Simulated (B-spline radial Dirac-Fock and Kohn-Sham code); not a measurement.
**Magnetic form factor of the 4d shell of Po⁴¹⁺**

System: Po⁴¹⁺ in the configuration [Kr] 4d7.

Method: configuration-average Dirac-Fock orbitals. Computed with a radial atomic solver. ⟨j_K⟩ is the integral of the 4d radial density with the spherical Bessel function j_K(4πsr), s = sin θ/λ.

```tsv
s (Å⁻¹)	⟨j0⟩	⟨j2⟩	⟨j4⟩
0	1.0000	0.0000	0.0000
0.05	0.9973	0.0011	0.0000
0.07	0.9947	0.0021	0.0000
0.08	0.9931	0.0028	0.0000
0.11	0.9869	0.0052	0.0000
0.13	0.9818	0.0073	0.0000
0.17	0.9690	0.0123	0.0001
0.22	0.9486	0.0204	0.0002
0.28	0.9179	0.0323	0.0004
0.35	0.8744	0.0490	0.0009
0.44	0.8080	0.0738	0.0022
0.56	0.7058	0.1101	0.0054
0.72	0.5567	0.1585	0.0132
0.91	0.3818	0.2053	0.0284
1.15	0.1959	0.2348	0.0553
1.47	0.0428	0.2174	0.0948
```

Radial moments of the shell: ⟨r²⟩ = 0.1474, ⟨r⁴⟩ = 0.03184, ⟨r⁶⟩ = 0.009080 in powers of bohr.
